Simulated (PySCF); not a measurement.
**Excitation energy of Rn by level of theory**

Rn [Rn] (1S) → Rn [Xe] 4f14 5d10 6s1 6p6 6d1 (3D), as a difference of total energies. Calculation: PySCF 2.14, in aug-cc-pwCVTZ-DK3 (11s10p8d5f1g, 125 functions); the spin-free X2C one-electron Hamiltonian (Gaussian nucleus). Correlated levels: valence: [Xe] 4f14 5d10 frozen; valence and next inner shell: [Kr] 4d10 4f14 frozen. The calculations carry no spin-orbit coupling.

```json
{"method": "UHF", "excitation energy (eV)": "27.103"}
{"method": "LDA", "excitation energy (eV)": "24.862"}
{"method": "PBE", "excitation energy (eV)": "24.551"}
{"method": "PBE0", "excitation energy (eV)": "25.350"}
{"method": "r2SCAN", "excitation energy (eV)": "25.200"}
{"method": "MP2 (valence)", "excitation energy (eV)": "25.413"}
{"method": "SCS-MP2 (valence)", "excitation energy (eV)": "25.135"}
{"method": "MP2 (valence and next inner shell)", "excitation energy (eV)": "24.926"}
{"method": "SCS-MP2 (valence and next inner shell)", "excitation energy (eV)": "24.660"}
```

Problem. How much does correlation contribute at MP2 (valence and next inner shell)?

Solution. 24.926 − (27.103) = -2.177 eV, measured against UHF.

A first-order spin-orbit estimate (lowest level to lowest level, LS coupling) adds -0.092 eV.

The upper state lies above the first ionisation limit, where it may autoionise and the basis confines it.

The promoted electron is Rydberg-like, and one or two diffuse shells describe it only roughly, which tends to raise the upper state.

In the upper state the promoted electron has a positive orbital energy at LDA, PBE, PBE0, r2SCAN, so the basis confines it.
